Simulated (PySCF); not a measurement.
A species of formula C6H12O has this rotational fingerprint, computed with PBE0-D3(BJ)/def2-SVP geometry optimisation, gas phase (PySCF):

| Item | Value |
| --- | --- |
| Rotational constants | A = 6788, B = 1088, C = 1003 MHz |
| Dipole components | \|μa\| = 0.41 D, \|μb\| = 1.10 D, \|μc\| = 0.99 D |
| Inertial defect | -35.12 u·Å² |
| κ | -0.97 |

Question: Which structure is it? (One computed conformer of each.)
A. `[CH3:1][O:2]/[CH:3]=[CH:4]\[CH:5]([CH3:6])[CH3:7]` with C1–O2–C3–C4 -171°, C3–C4–C5–C6 119°
B. `[CH3:1][CH2:2][CH2:3][CH2:4][CH2:5][CH:6]=[O:7]` with C1–C2–C3–C4 179°, C2–C3–C4–C5 180°, C3–C4–C5–C6 179°, C4–C5–C6–O7 -1° (hexanal)
C. `[CH2:1]=[CH:2][CH2:3][CH2:4][C@@H:5]([CH3:6])[OH:7]` with C1–C2–C3–C4 119°, C2–C3–C4–C5 173°, C3–C4–C5–C6 177°, C4–C5–O7–H -66° (5-hexen-2-ol)
D. `[CH3:1][O:2][CH:3]1[CH2:4][CH2:5][CH2:6][CH2:7]1` with C1–O2–C3–C4 71°, O2–C3–C4–C5 133°, C3–C4–C5–C6 -35°, C4–C5–C6–C7 42°, C5–C6–C7–C3 -33°

Answer: C. It is C=CCC[C@@H](C)O, a near-prolate asymmetric top, point group C1. The candidates at the same level (rigid rotor, commonest isotopes):

```csv
SMILES,A (MHz),B (MHz),C (MHz),μa (D),μb (D),μc (D),Δ (u·Å²),point group,rotor
CO/C=C\C(C)C,5434,1229,1174,1.54,0.15,0.44,-73.62,C1,near-prolate asymmetric top
COC1CCCC1,5447,1853,1549,0.07,0.89,0.65,-39.29,C1,asymmetric top
C=CCC[C@@H](C)O,6788,1088,1003,0.41,1.10,0.99,-35.12,C1,near-prolate asymmetric top
CCCCCC=O,9836,870.0,819.6,1.19,2.20,0.02,-15.62,near Cs,near-prolate asymmetric top
```

`COC1CCCC1` has B 70 % too high; `CO/C=C\C(C)C` has A 20 % too low; `CCCCCC=O` has A 45 % too high. No structure here is proved a minimum.

Cost: 4 timed runs behind this (PBE0-D3(BJ)/def2-SVP geometry optimisation; inputs of 19 atoms) took 43 to 78 s of wall time each, on one thread of Arm Neoverse V2 (where recorded). Some hosts were shared with other jobs, which can slow a run.
